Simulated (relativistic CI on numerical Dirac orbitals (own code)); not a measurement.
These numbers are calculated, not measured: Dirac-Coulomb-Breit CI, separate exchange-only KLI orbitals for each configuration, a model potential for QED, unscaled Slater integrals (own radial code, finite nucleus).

Configurations in the expansion (outside the closed core [Ar] 3d10): 4s²4p⁶4d⁶, 4s²4p⁶4d⁵4f, 4s²4p⁵4d⁷, 4s²4p⁵4d⁶4f, 4s4p⁶4d⁷, 4s4p⁶4d⁶4f, 4s²4p⁶4d⁵5s, 4s²4p⁶4d⁴4f5s, 4s²4p⁶4d⁵5d, 4s²4p⁶4d⁵6s, 4s4p⁶4d⁶5s, 4p⁶4d⁸, 4p⁵4d⁹, 4p⁵4d⁸4f, 4s²4p⁶4d⁴5s², 4s²4p⁶4d³4f5s², 4s²4p⁵4d⁴4f5s², 4s4p⁶4d⁴4f5s². Double excitations out of closed p, d and f shells are left out; levels of such configurations are missing from the list, as are those of other unlisted configurations, and high levels can miss mixing partners.

At this charge energies of transitions that change n are usually good to better than 1 %, and those within a shell (Δn = 0) to a few per cent.

Outline of the computed level scheme of Fm LIX. Lowest level of each configuration: 4s²4p⁶4d⁶ ³F4 at 0.000 eV; 4s²4p⁶4d⁵4f ³H°4 at 315.008 eV; 4s²4p⁵4d⁷ ³G°5 at 351.078 eV.

Some strong electric-dipole decays among the lowest 45 levels: 4s²4p⁵4d⁷ ³G°5 → 4s²4p⁶4d⁶ ³F4 (6.2e+10 s⁻¹); 4s²4p⁵4d⁷ ³D°3 → 4s²4p⁶4d⁶ ³P2 (3.9e+10 s⁻¹); 4s²4p⁶4d⁵4f ³F°4 → 4s²4p⁶4d⁶ ³F4 (2.5e+10 s⁻¹); 4s²4p⁶4d⁵4f ³D°2 → 4s²4p⁶4d⁶ ³P2 (2.2e+10 s⁻¹); 4s²4p⁵4d⁷ ³D°3 → 4s²4p⁶4d⁶ ³F4 (1.5e+10 s⁻¹); 4s²4p⁶4d⁵4f ³H°4 → 4s²4p⁶4d⁶ ³F4 (7.6e+09 s⁻¹); 4s²4p⁵4d⁷ ³G°5 → 4s²4p⁶4d⁶ ⁵D4 (4.5e+09 s⁻¹).

LS names give the leading component of a level, which can be under half, so a name can repeat, a term be missing and a line seem to break the LS rules.

Time and hardware: the calculation behind this took 11 s on one thread of Arm Neoverse V2. The host was shared, so the time is rough.
